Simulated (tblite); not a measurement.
Compound: C5H12FN (charge +1 and doublet state).
Geometry (GFN2-xTB, Å), atoms numbered from 1 in this order:
```
atom  x, y, z in Å
C1    -2.393    0.260   -0.366
C2    -1.036    0.135   -1.045
C3     0.078    0.107   -0.002
C4     1.456    0.475   -0.744
N5     2.480    0.742    0.149
C6     0.227   -1.254    0.656
F7     0.578   -2.190   -0.271
H8    -2.467    1.147    0.264
H9    -2.597   -0.610    0.255
H10   -3.158    0.353   -1.135
H11   -0.978   -0.770   -1.655
H12   -0.925    0.986   -1.720
H13   -0.100    0.861    0.771
H14    1.270    1.346   -1.372
H15    1.675   -0.413   -1.349
H16    2.934   -0.007    0.649
H17    2.704    1.686    0.421
H18    0.980   -1.281    1.450
H19   -0.737   -1.567    1.081
```

Calculated harmonic vibrations of the isolated species, GFN2-xTB (tblite), most abundant isotopes, no scaling. Against measured fundamentals such values can be off by several per cent, at times by over 20. One conformer, not necessarily the lowest. Open shells enter through the occupations alone, without spin polarisation, and single modes of such species can be off by tens of per cent.

Harmonic wavenumbers (cm⁻¹): 54.7, 73.8, 117.7, 197.6, 214.8, 239.6, 264.9, 296.4, 340.7, 421.6, 456.0, 599.0, 774.7, 794.0, 848.9, 875.6, 934.7, 957.5, 996.8, 1031.9, 1036.5, 1080.5, 1112.9, 1150.4, 1164.1, 1190.9, 1202.7, 1234.0, 1252.7, 1281.9, 1301.5, 1303.0, 1368.0, 1390.4, 1403.1, 1421.5, 1436.7, 1454.7, 1458.6, 2895.3, 2910.7, 2954.9, 2959.5, 2975.4, 2986.5, 3005.9, 3007.2, 3021.3, 3027.8, 3424.3, 3483.8.

A = 3167, B = 1824, C = 1359 MHz; mass 105.095 u (most abundant isotopes); point group C1, symmetry number 1; spin multiplicity 2.

Q: What is the zero-point energy?

A: ½Σν̃ = 35694 cm⁻¹ = 426.99 kJ/mol.

Q: Entropy at 350 K, 1 bar (ideal gas, RRHO, classical rotation)?

A: Translation 170.24, rotation 119.60, vibration 128.94, spin (R ln 2) 5.76: S = 424.5 J/(mol K).

Q: And Cp and H(350 K) − H(0)?

A: Cp = 169.32 J/(mol K), of which vibrations give 136.06 (their classical limit is 51 R = 424.0); H(350 K) − H(0) = 35.49 kJ/mol without the zero-point energy, 23.85 from vibrations.

Q: How do the functions run with temperature in this model?

A: 
| T (K) | S (J/(mol K)) | Cp (J/(mol K)) | H − H(0) (kJ/mol) | G − H(0) (kJ/mol) | ln q(vib) |
| --- | --- | --- | --- | --- | --- |
| 150 | 318.6 | 94.1 | 9.44 | -38.35 | 2.59 |
| 250 | 374.7 | 129.4 | 20.58 | -73.11 | 4.96 |
| 298.15 | 399.1 | 148.3 | 27.26 | -91.74 | 6.10 |
| 400 | 448.5 | 189.1 | 44.46 | -134.93 | 8.48 |
| 600 | 538.3 | 254.6 | 89.21 | -233.76 | 13.15 |
| 900 | 654.6 | 318.4 | 175.94 | -413.23 | 19.89 |

q(vib) and H(0) count from the zero-point level.

Q: Which modes carry the vibrational entropy at 350 K?

A: 54.7 cm⁻¹: 20.74; 73.8 cm⁻¹: 18.26; 117.7 cm⁻¹: 14.43; 197.6 cm⁻¹: 10.27; 214.8 cm⁻¹: 9.61; 239.6 cm⁻¹: 8.77 J/(mol K); the other 45 give 46.86 together.

Q: Blend soft modes into free rotors: weight 1/[1 + (100 cm⁻¹/ν̃)⁴] for the oscillator and the rest for a rotor with moment μB/(μ + B), μ = h/(8π²ν), B = 10⁻⁴⁴ kg m². What vibrational entropy results?

A: 119.56 J/(mol K) in place of 128.94, which changes −T·S at 350 K by +3.28 kJ/mol.

Q: What must be added to the electronic energy to get the Gibbs energy at 350 K and 1 bar?

A: ZPE + [H(350 K) − H(0)] − T·S = 426.99 + 35.49 − 148.59 = 313.89 kJ/mol.

Hindered rotation and anharmonicity are outside this model. Other conformers, if any are populated, would add a mixing term that is left out. The structure is chiral; the term R ln 2 for an equal mix with its mirror image is left out.

The run took 0.59 s on Arm Neoverse V1, one thread, no GPU, on a shared host. The figure is for the frequency step alone.
